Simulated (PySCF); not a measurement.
The vertical singlet excitations below were computed for one of the candidates. The calculation used TDDFT B3LYP/def2-SVPD, vertical, gas phase, core orbitals frozen in the response (PySCF). Geometries: PBE0-D3(BJ)/def2-SVP, one conformer each.

```
state  λ (nm)       f
   S1   207.3   0.042
   S2   190.3  0.0024
   S3   187.8  0.0037
   S4   186.2  0.0098
   S5   179.6   0.010
   S6   175.3   0.068
   S7   173.5  0.0084
   S8   170.0   0.013
   S9   169.3  0.0063
  S10   166.9   0.055
```

Triplets computed (Tamm–Dancoff): 5.93, 6.41, 6.51, 6.55 eV.

Orbital energies (eV): HOMO-3 -8.21, HOMO-2 -8.07, HOMO-1 -8.06, HOMO -6.57, LUMO 0.13, LUMO+1 0.65, LUMO+2 0.74.

Question: Which candidate is it?
A. SiEt(NMe2)3 (`CC[Si](N(C)C)(N(C)C)N(C)C`)
B. SiHMe2(N(SiMe3)2) (`C[SiH](C)N([Si](C)(C)C)[Si](C)(C)C`)
C. SiEt(NHEt)3 (`CCN[Si](CC)(NCC)NCC`)

Answer: B. Its S1, at 5.98 eV, is the highest among the candidates; the nearest of the others has S1 at 5.33 eV. S1 is HOMO→LUMO (99%). Löwdin shares by element: HOMO nitrogen 47%, silicon 12% or more, carbon 6% or more (atoms not listed hold the other 36%); LUMO carbon 20% or more (atoms not listed hold the other 80%). At the same level the other candidates give, for their lowest levels:
- `CCN[Si](CC)(NCC)NCC`: 233 nm (f 0.019); 222 nm (f 0.011); 213 nm (f 0.029); 210 nm (f 0.009); 206 nm (f 0.014); T1 5.22 eV; HOMO -5.93, LUMO 0.22 eV
- `CC[Si](N(C)C)(N(C)C)N(C)C`: 241 nm (f 0.008); 236 nm (f 0.007); 224 nm (f 0.013); 217 nm (f 0.002); 213 nm (f 0.012); T1 5.08 eV; HOMO -5.67, LUMO 0.23 eV

Without π bonds the low states are Rydberg-like; a valence basis with one diffuse set may place them up to an eV too high.

Timing: 3 timed runs behind this (TDDFT B3LYP/def2-SVPD; inputs of 35 to 37 atoms) took 1.9 to 2.9 min of wall time each, on 2 threads of Intel Xeon 6975P-C. The hosts were shared, so the times are rough.
